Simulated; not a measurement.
The numbers below are computed, except where a source is named.
Es IV, configuration [Rn] 5f10. Level of theory: scalar-relativistic Kohn-Sham, PBEsol, spin-polarised, spherical densities, finite nucleus; open shells are filled with parallel spins first (spin-orbit coupling, left out, can overturn this in heavy ions); Fermi nuclear charge, rms radius 5.85 fm (estimated from 0.836 A^(1/3) + 0.57 fm) (a radial shooting solver on a logarithmic mesh with Libxc functionals).

X-ray form factor f0, the Fourier transform of the density (f0(0) = 96):

sin(theta)/lambda (1/angstrom),f0 (electrons)
0.05,95.117
0.1,92.615
0.15,88.878
0.2,84.400
0.25,79.646
0.3,74.970
0.4,66.575
0.5,59.699
0.6,54.066
0.8,45.284
1,38.718
1.25,32.457
1.5,27.435
2,19.890

Timing: the calculation behind this took 0.46 s of wall time on one thread (processor not recorded).
